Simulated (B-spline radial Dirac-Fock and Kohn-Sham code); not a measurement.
# Ionisation energies of einsteinium ions, computed and tabulated

Level of theory: relaxed Dirac-Fock hole states (ΔSCF) with Breit and QED corrections and a finite nucleus; an atomic code on a B-spline grid. Each value is the difference of the configuration-average energies of two neighbouring ions in their tabulated ground configurations. Correlation and solid-state effects are left out. NIST's values refer to the lowest levels; many for high charge states are themselves semi-empirical or theoretical. Where a p, d or f shell is open in either ion the computed value averages over both j values and all terms, while the table refers to the lowest levels; that difference holds spin-orbit splitting (largest in heavy or highly charged ions), term energies where several electrons share open shells, and correlation, and it can reach 10 % or more.

| ion | configuration | computed (eV) | NIST (eV) | kind | NIST − computed (eV) |
| --- | --- | --- | --- | --- | --- |
| Es⁵⁶⁺ | [Kr] 4d7 | 3567.4 | 3535 ± 5 | theoretical | -32.39 |
| Es⁵⁷⁺ | [Kr] 4d6 | 3649.1 | 3616 ± 6 | theoretical | -33.12 |
| Es⁵⁸⁺ | [Kr] 4d5 | 3731.5 | 3694 ± 6 | theoretical | -37.48 |
| Es⁵⁹⁺ | [Kr] 4d4 | 3814.5 | 3866 ± 7 | theoretical | +51.54 |
| Es⁶⁰⁺ | [Kr] 4d3 | 3898.1 | 3947 ± 10 | theoretical | +48.93 |
| Es⁶¹⁺ | [Kr] 4d2 | 3982.3 | 4038 ± 12 | theoretical | +55.69 |
| Es⁶²⁺ | [Kr] 4d1 | 4067.2 | 4120 ± 15 | theoretical | +52.82 |
| Es⁶³⁺ | [Ar] 3d10 4s2 4p6 | 4608.7 | 4456 ± 19 | theoretical | -152.70 |
| Es⁶⁴⁺ | [Ar] 3d10 4s2 4p5 | 4693.3 | 4537 ± 24 | theoretical | -156.26 |
| Es⁶⁵⁺ | [Ar] 3d10 4s2 4p4 | 4778.3 | 4620 ± 30 | theoretical | -158.30 |
| Es⁶⁶⁺ | [Ar] 3d10 4s2 4p3 | 4863.8 | 4700 ± 40 | theoretical | -163.82 |
| Es⁶⁷⁺ | [Ar] 3d10 4s2 4p2 | 4949.8 | 5260 ± 40 | theoretical | +310.17 |
| Es⁶⁸⁺ | [Ar] 3d10 4s2 4p1 | 5036.3 | 5350 ± 50 | theoretical | +313.68 |
| Es⁶⁹⁺ | [Ar] 3d10 4s2 | 5595.9 | 5600 ± 50 | theoretical | +4.07 |
| Es⁷⁰⁺ | [Ar] 3d10 4s1 | 5690.9 | 5690 ± 60 | theoretical | -0.86 |
| Es⁷¹⁺ | [Ar] 3d10 | 9066.0 | 8960 ± 60 | theoretical | -105.97 |
| Es⁷²⁺ | [Ar] 3d9 | 9255.8 | 9140 ± 70 | theoretical | -115.83 |
| Es⁷³⁺ | [Ar] 3d8 | 9447.3 | 9330 ± 90 | theoretical | -117.30 |

Question: Where in this range is the largest relative jump, and why?

Answer: From Es⁷⁰⁺ (5690.9 eV) to Es⁷¹⁺ (9066.0 eV), a factor of 1.59. The configuration goes from [Ar] 3d10 4s1 to [Ar] 3d10, so the next electron comes out of a deeper subshell.
